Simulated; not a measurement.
Ra II, configuration [Hg] 6p5.75 7s1.25 (fractional occupations, a model configuration). All-electron calculation, Dirac Kohn-Sham, Wu-Cohen GGA, spin-unpolarised, spherical densities, finite nucleus; open shells fill j = l - 1/2 first; Fermi nuclear charge, rms radius 5.7211 fm. Program: a radial shooting solver on a logarithmic mesh with Libxc functionals.

Radial electron density D(r) = 4 pi r^2 rho(r):

r (bohr)  D(r) (e/bohr)
0.001078          20.09
0.001485          30.61
0.002045          45.36
0.002816          64.72
0.003879          87.73
0.005341          111.0
0.007297          128.1
0.01005           133.3
0.01384           125.4
0.01906           117.4
0.02625           129.4
0.03614           158.7
0.04977           166.0
0.06854           140.5
0.09439           142.8
0.13              161.0
0.179             117.1
0.2465            99.70
0.3395            110.9
0.4675            63.28
0.6439            35.99
0.8867            26.74
1.211             13.52
1.668             7.400
2.297             3.638
3.164             1.207
4.357            0.4556
6                0.1276
8.262           0.01317
11.38         0.0003033

D(r) has 4 maxima, at r = 0.00958, 0.0449, 0.125, 0.313 bohr, and minima at 0.0192, 0.0792, 0.224 bohr, inside which lie 2.05, 10.93, 30.15 electrons.

Run time: the run behind this took 0.24 s (wall time) on one thread of Intel Xeon Platinum 8375C. The host was shared with other jobs, which can slow a run.
